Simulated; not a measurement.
Values are calculated unless marked as measured or tabulated.
All-electron atom: No9+ in [Rn] 5f7.

Level of theory: scalar-relativistic Kohn-Sham, exchange-only LDA, spin-polarised, spherical densities, point nucleus; open shells are filled with parallel spins first (spin-orbit coupling, left out, can overturn this in heavy ions) (a radial shooting solver on a logarithmic mesh with Libxc functionals).

Energy parts (eV):
part                   energy
total              -994363.22
kinetic            1237679.96
electron-nucleus  -2566571.51
Hartree             349157.94
exchange            -14629.60

Orbitals (lengths in bohr, moments of r in powers of bohr; <r^-3> diverges for s and p1/2):
1s up: occ. 1; eigenvalue (eV) -150525.9; <r^2> 0.0001917
1s down: occ. 1; eigenvalue (eV) -150525.9; <r^2> 0.0001917
2s up: occ. 1; eigenvalue (eV) -29457.97; <r^2> 0.002826
2s down: occ. 1; eigenvalue (eV) -29457.88; <r^2> 0.002826
2p up: occ. 3; eigenvalue (eV) -23411.94; <r^-3> 74780; <r^2> 0.002708
2p down: occ. 3; eigenvalue (eV) -23411.84; <r^-3> 74780; <r^2> 0.002708
3s up: occ. 1; eigenvalue (eV) -7793.403; <r^2> 0.01819
3s down: occ. 1; eigenvalue (eV) -7791.951; <r^2> 0.01819
3p up: occ. 3; eigenvalue (eV) -6156.313; <r^-3> 18910; <r^2> 0.02053
3p down: occ. 3; eigenvalue (eV) -6154.772; <r^-3> 18910; <r^2> 0.02053
3d up: occ. 5; eigenvalue (eV) -4974.019; <r^-3> 1884; <r^2> 0.01728
3d down: occ. 5; eigenvalue (eV) -4972.751; <r^-3> 1884; <r^2> 0.01728
4s up: occ. 1; eigenvalue (eV) -2216.456; <r^2> 0.08219
4s down: occ. 1; eigenvalue (eV) -2215.379; <r^2> 0.08219
4p up: occ. 3; eigenvalue (eV) -1684.785; <r^-3> 5253; <r^2> 0.09950
4p down: occ. 3; eigenvalue (eV) -1683.772; <r^-3> 5253; <r^2> 0.09945
4d up: occ. 5; eigenvalue (eV) -1234.598; <r^-3> 486.6; <r^2> 0.1074
4d down: occ. 5; eigenvalue (eV) -1233.469; <r^-3> 486.7; <r^2> 0.1073
4f up: occ. 7; eigenvalue (eV) -785.4741; <r^-3> 113.0; <r^2> 0.1004
4f down: occ. 7; eigenvalue (eV) -783.9262; <r^-3> 113.0; <r^2> 0.1002
5s up: occ. 1; eigenvalue (eV) -638.6633; <r^2> 0.3289
5s down: occ. 1; eigenvalue (eV) -634.0863; <r^2> 0.3274
5p up: occ. 3; eigenvalue (eV) -465.4961; <r^-3> 1411; <r^2> 0.4251
5p down: occ. 3; eigenvalue (eV) -459.9596; <r^-3> 1423; <r^2> 0.4234
5d up: occ. 5; eigenvalue (eV) -307.1038; <r^-3> 113.6; <r^2> 0.5526
5d down: occ. 5; eigenvalue (eV) -301.0608; <r^-3> 114.3; <r^2> 0.5518
5f up: occ. 7; eigenvalue (eV) -157.7165; <r^-3> 18.13; <r^2> 0.8583
5f down: occ. 0; eigenvalue (eV) -151.8278; <r^-3> 17.98; <r^2> 0.8749
6s up: occ. 1; eigenvalue (eV) -206.1559; <r^2> 1.334
6s down: occ. 1; eigenvalue (eV) -201.4892; <r^2> 1.357
6p up: occ. 3; eigenvalue (eV) -155.8735; <r^-3> 326.5; <r^2> 1.849
6p down: occ. 3; eigenvalue (eV) -152.5059; <r^-3> 313.1; <r^2> 1.894
6d up: occ. 0; eigenvalue (eV) -108.8664; <r^-3> 22.71; <r^2> 2.777
6d down: occ. 0; eigenvalue (eV) -106.8518; <r^-3> 21.57; <r^2> 2.860
7s up: occ. 0; eigenvalue (eV) -94.7579; <r^2> 4.698
7s down: occ. 0; eigenvalue (eV) -93.6877; <r^2> 4.787

The highest occupied level is 6p down at -152.51 eV. For comparison, the ionisation energy in NIST's Atomic Spectra Database is 170 eV (theoretical). In exact Kohn-Sham theory the highest level is minus the ionisation energy, but local and semilocal functionals leave it too shallow, through self-interaction and a potential that decays too fast; potentials with the right tail come closer. The density falls to 0.001 e/bohr^3 at r = 2.66 bohr.

Timing: the run behind this took 0.38 s of wall time on one thread (processor not recorded).
